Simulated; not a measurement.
Initial-state core-level shifts of the astatine ion At+ when its valence configuration changes from [Hg] 6p4. Method: scalar-relativistic Kohn-Sham, PBE, spin-polarised, spherical densities, finite nucleus; open shells are filled with parallel spins first (spin-orbit coupling, left out, can overturn this in heavy ions); Fermi nuclear charge, rms radius 5.5391 fm; computed with a radial shooting solver on a logarithmic mesh with Libxc functionals. Shifts are changes of the shell-averaged eigenvalues in eV (positive: less bound); the change of the density at the nucleus, which sets a Mossbauer isomer shift, is in e/bohr^3, on a base of 3.807e+06.

valence                          1s       2s       3d       5p  density at nucleus
[Xe] 4f13.5 5d10 6s2 6p4.5  -11.555  -12.422  -13.489   -4.811              +196.9
[Xe] 4f13 5d10 6s2 6p5      -23.279  -25.038  -27.185   -9.633              +397.6
[Xe] 4f14 5d10 6s1 6p5       -1.810   -1.779   -1.792   -1.737              -477.5
[Xe] 4f13 5d10 6s1 6p6      -25.031  -26.761  -28.922  -11.302              -121.4
[Xe] 4f14 5d9 6s2 6p5        -7.047   -7.311   -7.180   -5.837              +113.3
[Xe] 4f12 5d10 6s2 6p6      -47.235  -50.852  -55.193  -19.313              +809.9

Run times: 7 timed runs behind this took 0.38 to 0.4 s of wall time each (median 0.4 s), on one thread (processor not recorded).
